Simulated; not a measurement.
Input and output for `[CH2][Ga]([CH3])[Cl]` radical.

```yaml
crystal:
  periodic: [false, false, false]
  atoms:
    - {symbol: C, position_ang: [-1.109938, 1.350917, -0.903561]}
    - {symbol: Ga, position_ang: [-0.475989, -0.181541, 0.074318]}
    - {symbol: C, position_ang: [1.332323, -0.751660, 0.534596]}
    - {symbol: Cl, position_ang: [-2.070528, -1.470935, 0.773541]}
    - {symbol: H, position_ang: [-0.452920, 2.105217, -1.328023]}
    - {symbol: H, position_ang: [-2.167951, 1.526778, -1.073599]}
    - {symbol: H, position_ang: [1.492292, -1.776287, 0.193551]}
    - {symbol: H, position_ang: [2.089891, -0.104343, 0.091779]}
    - {symbol: H, position_ang: [1.451322, -0.744346, 1.620300]}
basis:
  gaussian: {orbitals: 6-31G}
magnetization: {spin_polarized: false, initial_magnetization: 1}
hamiltonian: {xc: {name: BHLYP}}
output: {forces: true}
```

```sh
$ dft run in.yaml --threads 4 --pin off --events-out ev --progress --plain --max-ram 10444MiB
```

Output, abridged:

```
Functional definition: BHLYP
807 factors; integrals over basis functions are off by at most 2.6e-4 eV
mean field evaluation 1: about -67040.3036 eV, gradient 4.0e1 eV
mean field evaluation 2: about -67040.3338 eV, gradient 3.9e1 eV
mean field evaluation 4: about -67044.0655 eV, gradient 3.3e0 eV
mean field evaluation 8: about -67044.0836 eV, gradient 1.6e-1 eV
mean field evaluation 16: about -67044.0837 eV, gradient 2.2e-5 eV
mean field -67044.08366929 eV, -2463.8246307345 hartree, gradient 2.2e-5 eV, S^2 0.750000; 0 other end points of the search recorded, 0 dependent functions left out
reference -67044.08384879 eV, -2463.8246373308 hartree; 33, 32 occupied and 37, 38 virtual orbitals, 807 factors
Total energy: -67044.08384879 eV, -2463.8246373308 hartree
Atom 0 at    -1.109938     1.350917    -0.903561 Å, force    -0.054540     0.065677    -0.043026 eV/Å
Atom 1 at    -0.475989    -0.181541     0.074318 Å, force     0.804810     0.740020    -0.416740 eV/Å
Atom 2 at     1.332323    -0.751660     0.534596 Å, force    -0.033409    -0.039010     0.039592 eV/Å
Atom 3 at    -2.070528    -1.470935     0.773541 Å, force    -0.731259    -0.589849     0.321490 eV/Å
Atom 4 at    -0.452920     2.105217    -1.328023 Å, force    -0.112442    -0.180137     0.103641 eV/Å
Atom 5 at    -2.167951     1.526778    -1.073599 Å, force     0.217488    -0.047145     0.042029 eV/Å
Atom 6 at     1.492292    -1.776287     0.193551 Å, force     0.019835     0.172305     0.058611 eV/Å
Atom 7 at     2.089891    -0.104343     0.091779 Å, force    -0.136964    -0.113689     0.072366 eV/Å
Atom 8 at     1.451322    -0.744346     1.620300 Å, force     0.026480    -0.008171    -0.177963 eV/Å
Dipole moment:     0.552002     0.473081    -0.256671 e Å
```

It took 1.1 s on 4 threads of an Intel Xeon 6975P-C on a shared host, with 0.43 GiB of host memory at the peak.
